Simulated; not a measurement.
Results of a calculation; reference values are marked as such.
At III, 83 electrons, occupied as [Hg] 6p3.

Code: a radial shooting solver on a logarithmic mesh with Libxc functionals. Model: scalar-relativistic Kohn-Sham, SCAN, spin-polarised, spherical densities, finite nucleus; open shells are filled with parallel spins first (spin-orbit coupling, left out, can overturn this in heavy ions); meta-GGA in the generalised Kohn-Sham scheme; Fermi nuclear charge, rms radius 5.5391 fm.

Energy parts (Ry):
| part | energy |
|---|---|
| total | -45724.9022 |
| kinetic | 52205.2811 |
| electron-nucleus | -114427.2018 |
| Hartree | 17321.3370 |
| exchange-correlation | -824.3184 |

Orbitals (lengths in bohr, moments of r in powers of bohr; <r^-3> diverges for s and p1/2; r(max) is where P^2 peaks):
1s up: occ. 1; eigenvalue (Ry) -7054.926; <r> 0.01529; r(max) 0.009300
1s down: occ. 1; eigenvalue (Ry) -7054.921; <r> 0.01529; r(max) 0.009300
2s up: occ. 1; eigenvalue (Ry) -1282.533; <r> 0.06428; r(max) 0.05428
2s down: occ. 1; eigenvalue (Ry) -1282.530; <r> 0.06428; r(max) 0.05428
2p up: occ. 3; eigenvalue (Ry) -1091.034; <r> 0.05882; r(max) 0.04555; <r^-3> 34190
2p down: occ. 3; eigenvalue (Ry) -1091.030; <r> 0.05882; r(max) 0.04555; <r^-3> 34190
3s up: occ. 1; eigenvalue (Ry) -315.0394; <r> 0.1658; r(max) 0.1531
3s down: occ. 1; eigenvalue (Ry) -315.0360; <r> 0.1658; r(max) 0.1531
3p up: occ. 3; eigenvalue (Ry) -260.4339; <r> 0.1684; r(max) 0.1540; <r^-3> 8050
3p down: occ. 3; eigenvalue (Ry) -260.4297; <r> 0.1684; r(max) 0.1540; <r^-3> 8049
3d up: occ. 5; eigenvalue (Ry) -207.0776; <r> 0.1529; r(max) 0.1258; <r^-3> 951.3
3d down: occ. 5; eigenvalue (Ry) -207.0729; <r> 0.1529; r(max) 0.1258; <r^-3> 951.2
4s up: occ. 1; eigenvalue (Ry) -75.81055; <r> 0.3631; r(max) 0.3434
4s down: occ. 1; eigenvalue (Ry) -75.80590; <r> 0.3631; r(max) 0.3435
4p up: occ. 3; eigenvalue (Ry) -57.85010; <r> 0.3880; r(max) 0.3633; <r^-3> 2019
4p down: occ. 3; eigenvalue (Ry) -57.84602; <r> 0.3880; r(max) 0.3633; <r^-3> 2019
4d up: occ. 5; eigenvalue (Ry) -37.74841; <r> 0.4063; r(max) 0.3683; <r^-3> 213.8
4d down: occ. 5; eigenvalue (Ry) -37.74238; <r> 0.4062; r(max) 0.3683; <r^-3> 213.8
4f up: occ. 7; eigenvalue (Ry) -15.84509; <r> 0.4178; r(max) 0.3280; <r^-3> 44.95
4f down: occ. 7; eigenvalue (Ry) -15.83594; <r> 0.4177; r(max) 0.3280; <r^-3> 44.97
5s up: occ. 1; eigenvalue (Ry) -15.33563; <r> 0.7898; r(max) 0.7364
5s down: occ. 1; eigenvalue (Ry) -15.33409; <r> 0.7910; r(max) 0.7365
5p up: occ. 3; eigenvalue (Ry) -10.16568; <r> 0.8947; r(max) 0.8198; <r^-3> 406.2
5p down: occ. 3; eigenvalue (Ry) -10.17183; <r> 0.8948; r(max) 0.8210; <r^-3> 404.9
5d up: occ. 5; eigenvalue (Ry) -4.36941; <r> 1.122; r(max) 0.9603; <r^-3> 30.96
5d down: occ. 5; eigenvalue (Ry) -4.34601; <r> 1.112; r(max) 0.9605; <r^-3> 31.43
6s up: occ. 1; eigenvalue (Ry) -2.86053; <r> 1.911; r(max) 1.709
6s down: occ. 1; eigenvalue (Ry) -2.66143; <r> 1.869; r(max) 1.682
6p up: occ. 3; eigenvalue (Ry) -1.80741; <r> 2.330; r(max) 2.060; <r^-3> 51.54

The highest occupied level is 6p up at -24.591 eV. The spin density at the nucleus is -23.53 e/bohr^3 (1s -0.92, 2s 0.37, 3s 1.93, 4s 3.00, 5s 12.23, 6s -40.15). Spin moment in Bohr magnetons: 3.

Empty levels of this run are not shown, since the potential may be unsettled where no density lies.

Time and hardware: the calculation behind this needed 0.51 s of wall time on one thread (processor not recorded).
